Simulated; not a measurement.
Reactions of CH8O3Si2, SMILES `C[SiH](O)[SiH](O)O`.

Isolated molecules relaxed with PBE0-D4/def2-TZVP; ΔE leaves out vibrations. CCSD(T)/CBS is the MP2 limit (def2-TZVPP, def2-QZVPP) plus CCSD(T) − MP2 in def2-TZVPP, frozen cores. This one scheme is used for every species. Functionals use def2-TZVPP. Elements past krypton have def2 core potentials. For Ge, I, In outer-core shells are correlated without core-valence functions, which leaves a few kJ/mol of doubt a bond. Scalar relativity is left out up to krypton. One conformer a species, not always the lowest.

```
                                                                                              reaction  PBE-D4 (eV)  B2PLYP (eV)  CCSD(T)/CBS(def2) (eV)
               `C[SiH](O)[SiH](O)O` + `N[C](=O)[GeH2][OH]` → `C[SiH](O)C(N)=O` + `[OH][GeH2][SiH](O)O`        -0.36        -0.39                   -0.39
             `C[SiH](O)[SiH](O)O` + `O[SiH2]N[SiH](O)Cl` → `O[SiH](O)N[SiH](O)Cl` + `C[SiH](O)[SiH2]O`        -0.21        -0.20                   -0.21
`C[SiH](O)[SiH](O)O` + germanium tetrachloride → `C[Si@@H](O)[Si@H](O)Cl` + `[OH][Ge]([Cl])([Cl])[Cl]`         0.24         0.28                    0.25
                                       `C[SiH](O)[SiH](O)O` + `C=COC` → `CO[SiH](O)O` + `C=C[SiH](C)O`        -1.53        -1.90                   -1.94
                                                `C[SiH](O)[SiH](O)O` + H₂S → `C[SiH](O)S` + `O[SiH2]O`        -0.83        -0.99                   -0.97
                             `C[SiH](O)[SiH](O)O` + `Cl[SiH2]CI` → `O[SiH](O)C[SiH2]Cl` + `C[SiH](O)I`        -1.87        -1.97                   -1.99
       `C[SiH](O)[SiH](O)O` + `C[O][In]([NH2])[NH2]` → `CO[SiH](O)[SiH](O)O` + `[CH3][In]([NH2])[NH2]`        -0.54        -0.66                   -0.64
                       `C[SiH](O)[SiH](O)O` + `CO[Si](F)(F)F` → `CO[SiH](C)O` + `O[SiH](O)[Si](F)(F)F`         0.01         0.04                    0.07
     `C[SiH](O)[SiH](O)O` + `O[SiH](F)[SiH2][SiH3]` → `C[Si@H](O)[Si@H](O)F` + `O[SiH](O)[SiH2][SiH3]`        -0.04        -0.03                   -0.03
                              `C[SiH](O)[SiH](O)O` + `OC1(O)CB1F` → `C[SiH](O)[Si](O)(O)O` + `OC1CB1F`        -1.74        -1.89                   -1.91
```

Largest T1 diagnostic: 0.015, for `C[O][In]([NH2])[NH2]`.

Wall-clock times of runs on species here (3 to 15 atoms): PBE-D4/def2-TZVPP single point (31 runs), 0.2 to 15 s each on 2 to 4 threads, plus one NVIDIA H100 GPU for 10 of the runs; CCSD(T)/def2-QZVPP single point, 8 s on 2 threads; PBE0-D4/def2-TZVP relaxation (31 runs), 0.6 to 96 s each on 2 to 4 threads, plus one NVIDIA H100 GPU for 12 of the runs; PBE0-D4/def2-TZVP vibrational analysis (16 runs), 2.9 s to 5.1 min each on 2 to 4 threads, plus one NVIDIA H100 GPU for one of the runs. They ran on various AMD EPYC, Arm Neoverse and Intel Xeon processors (where recorded). Some hosts and some GPUs were shared with other jobs. The program was a development build.
